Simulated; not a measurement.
Compare A (`NC(=S)[SiH2][SiH3]`) with its isomer B (`S[SiH]1C[SiH2]N1`).

Computed with an electronic-structure code on PBE0-D4/def2-TZVP structures; ΔE is electronic, products minus reactants. CCSD(T)/CBS is the MP2 limit (def2-TZVPP, def2-QZVPP) plus CCSD(T) − MP2 in def2-TZVPP, frozen cores. Functionals use def2-TZVPP. One conformer a species, not always the lowest.

Problem. Which isomer does CCSD(T)/CBS put lower? Give the gap. (An estimate is asked.)

Solution. Computed: B, by 68.1 kcal/mol.

Problem. Give E(B) − E(A) in kcal/mol with ωB97M-V, CCSD/def2-TZVPP, BLYP-D4, CCSD(T)/def2-TZVPP, B2PLYP, HF/def2-TZVPP, LDA (SPW92). (Best estimate.)

Solution. The program gave: ωB97M-V -68.8, CCSD/def2-TZVPP -68.4, BLYP-D4 -55.7, CCSD(T)/def2-TZVPP -66.6, B2PLYP -64.2, HF/def2-TZVPP -67.4, LDA (SPW92) -62.2. None reverses the order clearly.

Problem. Does the order hold for the free energy at 298.15 K (harmonic terms from PBE0-D4)? (An estimate is asked.)

Solution. Computed: Yes: G(B) − G(A) = -64.6 kcal/mol, for one conformer each. Modes under 60 cm⁻¹, often nearly free rotors, make the harmonic entropy too high.

Largest T1 diagnostic: 0.017.

From PBE to PBE0 (25 % exact exchange), in def2-TZVPP and without D4, E(B) − E(A) moves by −6.3 kcal/mol. At CCSD(T), def2-SVP lies +12.7 kcal/mol from the extrapolated value and def2-TZVPP +1.5 kcal/mol.

Wall-clock times of runs on species here (12 atoms): BLYP-D4/def2-TZVPP single point (2 runs), 1.1 to 3 s each; B97M-V/def2-TZVPP single point (2 runs), 3.5 to 12 s each; MP2/def2-QZVPP single point (2 runs), 11 to 32 s each; CCSD(T)/def2-TZVPP single point (2 runs), 65 s to 3.8 min each. They ran on 4 threads of AMD EPYC 9R45 or Arm Neoverse V1. The hosts were shared with other jobs. The program was a development build.
